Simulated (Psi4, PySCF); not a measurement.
The PySCF input:
```python
from pyscf import gto, scf, dft

mol = gto.Mole()
mol.atom = '''
    Al    1.35802016    0.01634405   -0.02034823
    Al   -1.35802016   -0.01634405    0.02034823
    F    -0.01434739    1.19837546    0.00502590
    O     2.07830970    0.01884421    1.43971609
    H     2.36678436    0.01854016    2.33571943
    O     2.09992097    0.03132440   -1.47436273
    H     2.17978210    0.03621964   -2.41360397
    F     0.01434739   -1.19837546   -0.00502590
    O    -2.09992097   -0.03132440    1.47436273
    H    -2.17978210   -0.03621964    2.41360397
    O    -2.07830970   -0.01884421   -1.43971609
    H    -2.36678436   -0.01854016   -2.33571943
'''
mol.basis = 'sto-3g'
mol.verbose = 4
mol.build()

mf = dft.RKS(mol)
mf.xc = 'pbe0'
mf.grids.atom_grid = (99, 590)
mf.grids.prune = None
mf.kernel()
```

Write the same job for Psi4.

Several could match; the one computed here: 
```
memory 2 GB

molecule mol {
0 1
Al    1.358020    0.016344   -0.020348
Al   -1.358020   -0.016344    0.020348
F    -0.014347    1.198375    0.005026
O     2.078310    0.018844    1.439716
H     2.366784    0.018540    2.335719
O     2.099921    0.031324   -1.474363
H     2.179782    0.036220   -2.413604
F     0.014347   -1.198375   -0.005026
O    -2.099921   -0.031324    1.474363
H    -2.179782   -0.036220    2.413604
O    -2.078310   -0.018844   -1.439716
H    -2.366784   -0.018540   -2.335719
}

set {
  basis sto-3g
  reference rks
  scf_type pk
  puream true
  d_convergence 1e-8
  dft_radial_points 99
  dft_spherical_points 590
}

energy('pbe0')
print_variables()
```

Both were run: PySCF gave -974.446244 Eh and Psi4 -974.446244 Eh, 0.000 mEh apart.
